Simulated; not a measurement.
Correlation energies from several functionals, in hartree. Species: Mg+ [Ne] 3s1; Ra+ [Rn] 7s1. Method: non-relativistic Kohn-Sham, PBE, spin-polarised, spherical densities, point nucleus; computed with a radial shooting solver on a logarithmic mesh with Libxc functionals. Every spin shell is full or empty, so the densities are truly spherical. Functionals are evaluated on that one density, not self-consistently.

functional,Mg+,Ra+
PW92,-0.84178,-9.1478
PZ,-0.83863,-9.1586
Chachiyo,-0.82601,-9.0514
PBEsol,-0.45152,-6.0452
PW91,-0.42079,-5.7973
AM05,-0.75841,-8.6323
r2SCAN,-0.38251,-5.4600
B95,-0.44178,-6.7369
Tao-Mo,-0.34423,-5.2874

Run times: of two timed runs behind this, the shorter took 0.19 s of wall time and the longer 0.54 s, on one thread (processor not recorded).
